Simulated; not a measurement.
Values are calculated unless marked as measured or tabulated.
Q: Species: Rf4+. Configuration: [Rn] 5f13.75 7p0.25 (fractional occupations, a model configuration). Level of theory: scalar-relativistic Kohn-Sham, BLYP, spin-polarised, spherical densities, point nucleus; open shells are filled with parallel spins first (spin-orbit coupling, left out, can overturn this in heavy ions) (a radial shooting solver on a logarithmic mesh with Libxc functionals). Some entries of the table are withheld. Estimate them.

orbital  occ.  eigenvalue (Ry)  <r^2> (bohr^2)
1s up       1        -11640.04       0.0001797
1s down     1        -11640.04       0.0001797
2s up       1        -2289.827        0.002643
2s down     1        -2289.826        0.002643
2p up       3        -1797.253        0.002577
2p down     3        -1797.253        0.002577
3s up       1        -602.1081         0.01705
3s down     1        -602.1047         0.01705
3p up       3        -469.2484         0.01949
3p down     3        -469.2447         0.01949
3d up       5        -377.0937         0.01645
3d down     5        -377.0908         0.01645
4s up       1        -166.3020         0.07683
4s down     1        -166.2996         0.07683
4p up       3        -123.2436         0.09388
4p down     3        -123.2416         0.09388
4d up       5        -88.12284          0.1013
4d down     5        -88.12067          0.1013
4f up       7        -53.53488         0.09407
4f down     7        -53.53153         0.09407
5s up       1        -41.73614          0.3070
5s down     1        -41.72647          0.3069
5p up       3        -27.77170          0.4035
5p down     3        -27.75972          0.4035
5d up       5        -15.49507          0.5367
5d down     5        -15.48180          0.5366
6s up       1         -8.71053           1.425
6s down     1         -8.69937           1.425
6p up       3         -5.37541           2.252
6p down     3         -5.36695           2.254
5f up       7         -4.29837           1.020
5f down  6.75         -4.28546           1.021
7p up    0.25              (1)           11.38
7p down     0              (2)           11.30

A: 
(1) 7p up eigenvalue (Ry): -2.00635
(2) 7p down eigenvalue (Ry): -2.00046

Time and hardware: the calculation behind this took 0.61 s on one thread (processor not recorded).
